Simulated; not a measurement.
Dispersion coefficients C6 (hartree bohr^6) between ground-configuration atoms and ions, from the Casimir-Polder integral (3/pi) of alpha_A(iw) alpha_B(iw). Calculated with a radial shooting solver on a logarithmic mesh with Libxc functionals: scalar-relativistic Kohn-Sham, LB94 model potential, spin-unpolarised, spherical densities, finite nucleus; Fermi nuclear charge, rms radius of each element as measured or else 0.836 A^(1/3) + 0.57 fm. Response by self-consistent Sternheimer equations with the Hartree and adiabatic LDA kernel, the relativistic mass of each level held fixed and spin-orbit coupling left out. For heavy and open-shell atoms this level of theory can miss by tens of per cent.

C6       Ru    I2+      W     Te     Pd     Db   Db3+    Ca+     Li    Ti+
Ru    376.2
I2+   173.2  90.60
W     480.3  220.2  614.2
Te    377.3  181.2  482.5  385.8
Pd    230.5  115.3  293.4  237.2  149.0
Db    519.4  240.5  663.6  522.7  319.3  717.8
Db3+  128.6  70.69  162.4  135.1  88.75  178.8  58.07
Ca+   328.5  138.6  419.2  319.0  190.8  451.2  100.1  303.0
Li    491.4  177.9  623.8  449.2  260.7  668.6  122.6  496.5  953.4
Ti+   266.7  117.8  340.8  263.8  159.3  367.5  86.26  238.9  371.8  191.4

Static polarisabilities (bohr^3): Ru ([Kr] 4d7 5s1) 43.78, I2+ ([Kr] 4d10 5s2 5p3) 13.19, W ([Xe] 4f14 5d4 6s2) 54.23, Te ([Kr] 4d10 5s2 5p4) 36.34, Pd ([Kr] 4d10) 20.94, Db ([Rn] 5f14 6d3 7s2) 58.83, Db3+ ([Rn] 5f14 6d2) 8.927, Ca+ ([Ar] 4s1) 49.93, Li ([He] 2s1) 130.5, Ti+ ([Ar] 3d2 4s1) 34.54. The combination rule 2 Ca Cb / ((alpha_b/alpha_a) Ca + (alpha_a/alpha_b) Cb) gives 339.9 for Ti+-W, against 340.8 from the integral.

Timing: 10 timed runs behind this took 0.11 to 1.4 s of wall time each (median 0.68 s), on one thread (processor not recorded).
